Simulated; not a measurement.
Isolated molecules relaxed with PBE0-D4/def2-TZVP; ΔE leaves out vibrations. CCSD(T)/CBS adds triple-zeta CCSD(T) − MP2 to the extrapolated MP2 energy (def2 sets, frozen cores). This one scheme is used for every species. DFT in def2-TZVPP. B3LYP here is the variant with VWN-RPA as its local correlation; programs differ in this. Each species was taken in one conformer, which may not be the lowest. Close contacts that the SMILES don't draw, and that count in the energies: F···Al 2.06 Å in `[CH3][AlH][SiH2]CF`.

`[CH3][AlH][SiH2]CF` + `BCl` → `B[SiH2]CF` + `[CH3][AlH][Cl]`  (redistribution)

```
             level  ΔE (kJ/mol)  difference from CCSD(T)/CBS
         revPBE-D4        -18.0                          9.3
           BLYP-D4        -23.4                          3.9
            B97M-V        -29.8                         -2.5
        r2SCAN0-D4        -27.5                         -0.2
           ωB97X-V        -28.1                         -0.8
               PBE        -18.8                          8.5
              BLYP        -29.8                         -2.5
            r2SCAN        -24.2                          3.1
             B3LYP        -33.6                         -6.3
         CAM-B3LYP        -32.6                         -5.3
RPA@PBE/def2-TZVPP        -17.3                         10.0
      MP2/def2-SVP         -6.8                         20.5
   CCSD/def2-TZVPP        -30.2                         -2.9
      HF/CBS(def2)        -57.0                        -29.7
     MP2/CBS(def2)        -29.6                         -2.3
    CCSD/CBS(def2)        -34.1                         -6.8
       CCSD(T)/CBS        -27.3                            0
```

Largest T1 diagnostic among the species: 0.012.

From PBE to PBE0 (25 % exact exchange), in def2-TZVPP and without D4, ΔE moves by −7.3 kJ/mol. The D4 term adds +5.1 kJ/mol with B3LYP and +2.9 kJ/mol with PBE0; it sums over pairs of atoms, weighted by their polarisabilities, and B3LYP, whose exchange is more repulsive, gets the larger term. Leaving LDA and LC-ωPBE aside and taking each functional with its dispersion term where it has one, the values, not all of them listed here, spread over 19.6 kJ/mol, from BHLYP-D4 to PBE-D4. LDA lies +13.6 kJ/mol from PBE without D4.

CCSD(T)/CBS has its own doubt, a few kJ/mol and more with outer-core shells, so smaller differences from it don't rank the levels.

Wall times of runs on species here (4 to 13 atoms): revPBE-D4/def2-TZVPP single point (4 runs), 0.45 to 2.7 s each; CCSD(T)/def2-SVP single point (4 runs), 0.25 to 7 s each; PBE0-D4/def2-TZVPP single point (4 runs), 0.55 to 4.1 s each; r2SCAN0-D4/def2-TZVPP single point (4 runs), 1 to 7 s each; PBE0-D4/def2-TZVP relaxation (4 runs), 3.1 to 60 s each; PBE0-D4/def2-TZVP vibrational analysis (4 runs), 3.1 s to 3.6 min each. They ran on 2 to 4 threads of Arm Neoverse V2 (where recorded). Some hosts were shared with other jobs. The program was a development build.
